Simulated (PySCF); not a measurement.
# A computed series [MF2]+

Computed with PySCF 2.14.0, PBE0, def2-SVP on the ligands, density fitting, scalar-relativistic core potentials, no spin-orbit coupling, vacuum. Each member is relaxed from one template within its symmetry. Distances are means of the shortest metal–ligand contacts, charges and spins Mulliken's; removal energies are rigid, with the ligand's formal charge and no counterpoise, so too large; for an anion taken off a cation in vacuum most of it is the attraction of opposite charges, and multiply charged cations can part far more cheaply with an electron moved from ligand to metal. lcecp potentials hold a fixed number of 4f electrons in the core, out of states, spins and gaps.

| metal | basis on the metal | point group | M–F (Å) | charge on M (e) | removal of one F (eV) | strongest infrared band, degenerate modes summed (cm⁻¹) | unstable modes (below −25 cm⁻¹) |
| --- | --- | --- | --- | --- | --- | --- | --- |
| Y | def2-SVP with ECP28 | C2v | 1.914 | 1.57 | 17.94 | 713 | 0 |
| Ce | lcecp-1-SVP with ECP47 | C2v | 2.023 | 1.73 | 16.99 | 625 | 0 |
| Pm | lcecp-1-SVP with ECP50 | C2v | 1.983 | 1.67 | 17.31 | 640 | 0 |
| Ho | lcecp-1-SVP with ECP56 | C2v | 1.919 | 1.65 | 17.86 | 668 | 0 |
| Yb | lcecp-1-SVP with ECP59 | C2v | 1.892 | 1.64 | 18.12 | 672 | 0 |
| Tl | def2-SVP with ECP60 | D∞h | 1.924 | 1.48 | 20.50 | 157 | 0 |
| Lr | Stuttgart RSC 1997 with ECP60 | C2v | 1.925 | 1.61 | 18.28 | 657 | 0 |

Task: What does the calculation give for Gd, lcecp-1-SVP with ECP53?

Result: point group: C2v, M–F (Å): 1.950, charge on M (e): 1.66, removal of one F (eV): 17.58, strongest infrared band, degenerate modes summed (cm⁻¹): 654, unstable modes (below −25 cm⁻¹): 0.
```xyz
3

Gd    0.0000    0.0000   -0.3425
F     1.5933    0.0000    0.7822
F    -1.5933    0.0000    0.7822
```

From Ce to Yb the M–F distance shrinks by 0.13 Å, the lanthanide contraction, and the energy to remove one F rises by 1.13 eV.

One start shape was tried for each, so a minimum needn't be the lowest isomer.

Time and hardware: 32 timed runs behind this (inputs of 3 atoms) took 0.2 to 32 s of wall time each (median 4.3 s), on 2 threads of various Arm Neoverse processors. The hosts were shared, so the times are rough.
